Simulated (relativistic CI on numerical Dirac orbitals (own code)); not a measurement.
## Sensitivity of the levels of Bh93+ to α and to the nuclear radius

Method of calculation: Dirac-Coulomb-Breit CI, separate exchange-only KLI orbitals for each configuration, derivatives by finite differences, unscaled Slater integrals, QED left out (own radial code, finite nucleus).

Configurations in the expansion (outside the closed core [Ne]): 3s2.3p2, 3s2.3p.3d, 3s.3p3, 3s2.3d2, 3p4, 3s.3p2.3d, 3p2.3d2, 3s.3p.3d2. Levels of other configurations are missing.

With x = (α/α₀)² − 1 an excitation energy changes as ω = ω₀ + qx; K = 2q/ω₀ is the relative enhancement. Terms are leading LS components, so labels can repeat. The field-shift factor is F = δν/δ⟨r²⟩ for the transition from the lowest level.

Lowest level 3s2.3p2 3P_0.

```tsv
Level	ω₀ (cm⁻¹)	q (cm⁻¹)	K	F (GHz/fm²)
3s2.3p2 3P_1	18574109	3.096e+07	3.33	-40900
3s2.3p2 1D_2	18676895	3.092e+07	3.31	-41000
3s.3p3 3P°_2	21251139	3.174e+07	2.99	-204000
3s2.3p.3d 3F°_2	21450470	3.124e+07	2.91	-53700
3s2.3p.3d 3D°_1	21488094	3.157e+07	2.94	-148000
3s2.3p.3d 3D°_1	22220172	3.162e+07	2.85	-111000
3s.3p2.3d 3D_1	24191426	3.209e+07	2.65	-217000
3s.3p2.3d 3D_2	24297231	3.212e+07	2.64	-217000
3s2.3p.3d 3P°_2	25272904	3.505e+07	2.77	-40500
3s2.3p.3d 3F°_3	25310155	3.506e+07	2.77	-39500
3s.3p2.3d 3D_3	27961843	3.59e+07	2.57	-217000
3s.3p2.3d 3D_2	28162292	3.599e+07	2.56	-217000
3s2.3p2 3P_2	37383214	6.204e+07	3.32	-83800
```

At this charge energies of transitions that change n are usually good to better than 1 %, and those within a shell (Δn = 0) to a few per cent.
